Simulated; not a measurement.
The same group exchange along the group B, Al, Ga, In.

Isolated molecules relaxed with PBE0-D4/def2-TZVP; ΔE leaves out vibrations. CCSD(T)/CBS is the MP2 limit (def2-TZVPP, def2-QZVPP) plus CCSD(T) − MP2 in def2-TZVPP, frozen cores. This one scheme is used for every species. Functionals use def2-TZVPP. def2 core potentials past Kr. For Ga, In outer-core shells are correlated without core-valence functions, which leaves a few kJ/mol of doubt a bond. Scalar relativity is left out up to krypton. Each species was taken in one conformer, which may not be the lowest.

| reaction | CCSD(T)/CBS(def2) (kJ/mol) |
| --- | --- |
| `BOC` + `N[SiH2]S` → `C[SiH](N)S` + `BO` | ? |
| `C[O][AlH2]` + `N[SiH2]S` → `C[SiH](N)S` + `[OH][AlH2]` | -112 |
| `C[O][GaH2]` + `N[SiH2]S` → `C[SiH](N)S` + `[OH][GaH2]` | -110 |
| `C[O][InH2]` + `N[SiH2]S` → `C[SiH](N)S` + `[OH][InH2]` | -112 |

(1) Fill in the missing values. (Estimate.)

Largest T1 diagnostic: 0.017, for `[OH][InH2]`.

Results:

(1) The calculation gave: `BOC` + `N[SiH2]S` → `C[SiH](N)S` + `BO`: -100.1 kJ/mol.

Wall-clock times of runs on species here (5 to 11 atoms): PBE0-D4/def2-TZVPP single point (10 runs), 0.65 to 4.9 s each; PBE0-D4/def2-TZVP vibrational analysis (9 runs), 13 s to 2.7 min each. They ran on 2 to 4 threads of various AMD EPYC and Arm Neoverse processors (where recorded). Some hosts were shared, and the program was a development build.
